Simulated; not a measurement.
Values are calculated unless marked as measured or tabulated.
Po VI, configuration [Kr] 4d10 4f14 5s2 5p5 5d10 6s2 (not the ground configuration). Level of theory: scalar-relativistic Kohn-Sham, PBEsol, spin-polarised, spherical densities, finite nucleus; open shells are filled with parallel spins first (spin-orbit coupling, left out, can overturn this in heavy ions); Fermi nuclear charge, rms radius 5.5628 fm (a radial shooting solver on a logarithmic mesh with Libxc functionals).

Unscreened Slater integrals over Kohn-Sham orbitals (cm^-1). They are taken over the spin-up orbitals.

integral    value
F0(6s,6s)  109830
F0(6s,5d)  128010
G2(6s,5d)   25682
F0(6s,5p)  132880
G1(6s,5p)   11786
F0(5d,5d)  176130
F2(5d,5d)   93381
F4(5d,5d)   63079
F0(5d,5p)  192780
F2(5d,5p)   99540
G1(5d,5p)  122630
G3(5d,5p)   76902
F0(5p,5p)  216610
F2(5p,5p)  117120

Derived for the open shells (J is the average intra-shell exchange parameter used in DFT+U). 5p: J = F2/5 = 23420 cm^-1.

Cost: the run behind this took 0.3 s of wall time on one thread (processor not recorded).
